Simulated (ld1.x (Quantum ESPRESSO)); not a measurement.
**Building the TM semilocal potential for calcium (Ca) (BP86, scalar-relativistic).**

| Item | Value |
| --- | --- |
| Element | calcium (Ca) |
| Generator | ld1.x (Quantum ESPRESSO) 7.5 |
| Type | norm-conserving Troullier–Martins (semilocal form) |
| Functional | BP86 |
| Relativity | scalar-relativistic |
| Frozen core | [Ar] |
| Valence charge | 2 |
| Reference configuration | 3d1 4s1 4p0 |
| Partial waves | 4s (bound): rc 3.15 bohr; 4p (bound, empty): rc 4.20 bohr; 3d (bound): rc 1.95 bohr |
| Local potential | the d channel |
| Core correction | none |

All-electron outer shells of the reference configuration (BP86, scalar-relativistic, ld1.x):

| shell | level (eV) | outermost node (bohr) | outermost maximum (bohr) |
| --- | --- | --- | --- |
| 3s | -44.84 | 0.45 | 0.99 |
| 3p | -25.91 | 0.42 | 1.06 |
| 4s | -3.44 | 1.44 | 3.51 |
| 4p | -1.32 | 1.66 | 4.79 |
| 3d | -0.86 | – | 1.39 |

(1) Estimate the cutoffs (Ry, on a coarse ladder) from which the occupation-weighted sum of valence levels, in a spherical-Bessel basis at the reference potential, stays within 10 and 1 mRy of its value at 400 Ry.

(2) Which valence shell sets the plane-wave cutoff?

(3) Tests: 3d0 4s2 4p0; 3d0 4s1 4p0; 3d0 4s1.5 4p0; 3d1 4s0 4p0; 3d0 4s0 4p1; 3d0 4s0 4p2; 3d0.5 4s1.5 4p0. Which has the largest error in its energy relative to the reference configuration, and how large is it?

Results:

(1) 40 Ry and 50 Ry.

(2) 3d: its level needs 50 Ry to come within 1 mRy, against 8 Ry for 4s.

(3) 3d0 4s0 4p1, with +393 meV (all-electron minus pseudo) on +7.21 eV.

The calculation behind this took 3.2 s on one thread (processor not recorded).
